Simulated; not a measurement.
Consider the redistribution: `[OH][Sc]([OH])[OH]` + `C[SiH](S)O[SiH3]` → `[OH][Sc]([OH])[O][SiH3]` + `C[SiH](O)S`.

Calculated with an electronic-structure code (gas phase, PBE0-D4/def2-TZVP geometries, no zero-point term in ΔE). CCSD(T)/CBS is the MP2 limit (def2-TZVPP, def2-QZVPP) plus CCSD(T) − MP2 in def2-TZVPP, frozen cores. DFT in def2-TZVPP. For Sc outer-core shells are correlated without core-valence functions, which leaves a few kJ/mol of doubt a bond. Scalar relativity is left out up to krypton. One conformer a species, not always the lowest.

| level | ΔE (kcal/mol) |
| --- | --- |
| PBE0-D4 | -2.7 |
| HF/def2-QZVPP | -3.9 |

Question: What does CCSD(T)/CBS give? (Estimate.)

Answer: the program gave: -3.1 kcal/mol. The listed levels differ from it by 0.4, -0.8 kcal/mol.

Largest T1 diagnostic among the species: 0.016.

The D4 term adds +1.5 kcal/mol with B3LYP and +0.9 kcal/mol with PBE0; it sums over pairs of atoms, weighted by their polarisabilities, and B3LYP, whose exchange is more repulsive, gets the larger term.

B3LYP here is the variant with VWN-RPA as its local correlation; programs differ in this.

CCSD(T)/CBS has its own doubt, a few kJ/mol and more with outer-core shells, so smaller differences from it don't rank the levels.

Wall-clock times of runs on species here (7 to 13 atoms): PBE0-D4/def2-TZVPP single point (4 runs), 2.7 to 6.5 s each; CCSD(T)/def2-TZVPP single point (4 runs), 78 s to 6.6 min each. They ran on 2 to 4 threads of Arm Neoverse V1 or Arm Neoverse V2 (where recorded). Some hosts were shared, and the program was a development build.
